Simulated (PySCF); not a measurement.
Several orderings of computed values.

All species are isolated and taken at one optimised geometry, non-relativistic unless stated. Electronic properties by PySCF.

Dipoles, sizes and rotational constants follow the conformer. The torsions of the flexible species, by atom-mapped SMILES:
- `[CH2:1]=[C:2]([O:3][SiH3:4])[O:5][SiH:6]([F:7])[F:8]`: C1–C2–O3–Si4 -7°, C1–C2–O5–Si6 178°, C2–O5–Si6–F7 -68°
- `[CH3:1][O:2]/[C:3]([F:4])=[CH:5]\[C:6]#[C:7][SiH3:8]`: C1–O2–C3–F4 0°
- `[CH2:1]=[CH:2][SiH2:3]/[C:4]([F:5])=[CH:6]\[CH:7]=[O:8]`: C1–C2–Si3–C4 -178°, C2–Si3–C4–F5 -110°, C4–C6–C7–O8 0°
- `[O:1]=[C:2]1[CH2:3][CH:4]=[C:5]([SiH2:6][F:7])[CH2:8]1`: C4–C5–Si6–F7 -1°
- `[N:1]#[C:2][Si@@H:3]([CH:4]=[O:5])/[CH:6]=[CH:7]\[CH:8]=[O:9]`: C2–Si3–C4–O5 155°, C2–Si3–C6–C7 -70°, C6–C7–C8–O9 4°
- `[F:1][CH2:2][C:3]1([F:4])[CH:5]=[CH:6]1`: F1–C2–C3–F4 180°
- `[F:1][CH2:2][C@@H:3]1[CH:4]=[C:5]1[F:6]`: F1–C2–C3–C4 -90°

Question: Rank by electronic spatial extent ⟨r²⟩ about the centre of nuclear charge, lowest first (wB97X-D/def2-SVPD at GFN2-xTB geometries).
A. `C(=C)(O[SiH3])O[SiH](F)F`
B. `C=C[SiH2]/C(F)=C\C=O`
C. `C#[O+]`
D. `CO/C(F)=C\C#C[SiH3]`

Answer: C (40 bohr²), B (1202 bohr²), A (1621 bohr²), D (1977 bohr²).

Question: Give the two extremes of that set in Å².

Answer: `C#[O+]`: 11 Å²; `CO/C(F)=C\C#C[SiH3]`: 554 Å².

Question: Rank by lowest triplet excitation (Tamm–Dancoff), lowest first (TDA wB97X-D/def2-SVPD at GFN2-xTB geometries).
A. `CO/C(F)=C\C#C[SiH3]`
B. `C#[O+]`
C. `C=C(O[SiH](F)F)O[SiH3]`
D. `C=C[SiH2]/C(F)=C\C=O`
E. `O=C1CC=C([SiH2]F)C1`

Answer: D (3.36 eV), A (3.48 eV), E (3.82 eV), C (4.63 eV), B (8.14 eV).

Question: Rank by HOMO–LUMO gap, highest first (wB97X-D/def2-SVPD at GFN2-xTB geometries).
A. `CO/C(F)=C\C#C[SiH3]`
B. `O=C1CC=C([SiH2]F)C1`
C. `C=C[SiH2]/C(F)=C\C=O`
D. `C#[O+]`
E. `C=C(O[SiH3])O[SiH](F)F`

Answer: D (17.06 eV), E (10.40 eV), B (10.25 eV), A (9.28 eV), C (9.09 eV).

Question: By how much do the two ends of that ranking differ?

Answer: By 7.97 eV, between `C#[O+]` and `C=C[SiH2]/C(F)=C\C=O`.

Question: Rank by HOMO energy, highest first (wB97X-D/def2-SVPD at GFN2-xTB geometries).
A. `O=C/C=C(\[SiH2]C=C)F`
B. `C1([SiH2]F)CC(=O)CC=1`
C. `CO/C(F)=C\C#C[SiH3]`
D. `C=C(O[SiH3])O[SiH](F)F`
E. `C#[O+]`

Answer: C (-8.18 eV), D (-8.93 eV), B (-9.33 eV), A (-9.66 eV), E (-25.09 eV).

Question: Rank by static isotropic polarisability, highest first (wB97X-D/def2-SVPD at GFN2-xTB geometries).
A. `C=C[SiH2]/C(F)=C\C=O`
B. `C=C(O[SiH3])O[SiH](F)F`
C. `O=C1CC=C([SiH2]F)C1`
D. `CO/C(F)=C\C#C[SiH3]`
E. `C#[O+]`

Answer: D (100.3 au), A (89.2 au), C (81.6 au), B (78.4 au), E (9.4 au).

Question: Rank by smallest rotational constant, lowest first (GFN2-xTB).
A. `CO/C(F)=C\C#C[SiH3]`
B. `N#C[Si@@H](C=O)/C=C\C=O`
C. `FC[C@@H]1C=C1F`
D. `C1C(C=1)(CF)F`

Answer: A (0.536 GHz), B (1.047 GHz), C (1.679 GHz), D (2.396 GHz).

Time and hardware: 8 timed runs behind this (inputs of 3 to 15 atoms) took 1.8 s to 1.9 min of wall time each (median 56 s), on one thread of various Arm Neoverse and Intel Xeon processors (where recorded). Some hosts were shared, so the times are rough.
